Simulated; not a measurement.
Values are calculated unless marked as measured or tabulated.
Question: Np82+, 11 electrons, occupied as [Ne] 3s1. Level of theory: scalar-relativistic Kohn-Sham, PBE, spin-polarised, spherical densities, finite nucleus; open shells are filled with parallel spins first (spin-orbit coupling, left out, can overturn this in heavy ions); Fermi nuclear charge, rms radius 5.7436 fm (a radial shooting solver on a logarithmic mesh with Libxc functionals). Some entries of the table are withheld. Estimate them.

orbital,occ.,eigenvalue (eV),<r^2> (bohr^2)
1s up,1,-127440.7,0.0002536
1s down,1,-127434.2,0.0002536
2s up,1,-30322.45,0.003690
2s down,1,-30315.20,0.003689
2p up,3,-26521.87,(1)
2p down,3,-26515.12,(2)
3s up,1,-12474.21,0.02075
3s down,0,-12442.79,0.02072
3p up,0,-11375.41,0.02134
3p down,0,-11344.26,0.02130
4s up,0,-6702.293,0.07053

Answer: 
(1) 2p up <r^2> (bohr^2): 0.003280
(2) 2p down <r^2> (bohr^2): 0.003278

The calculation behind this took 0.11 s of wall time on one thread (processor not recorded).
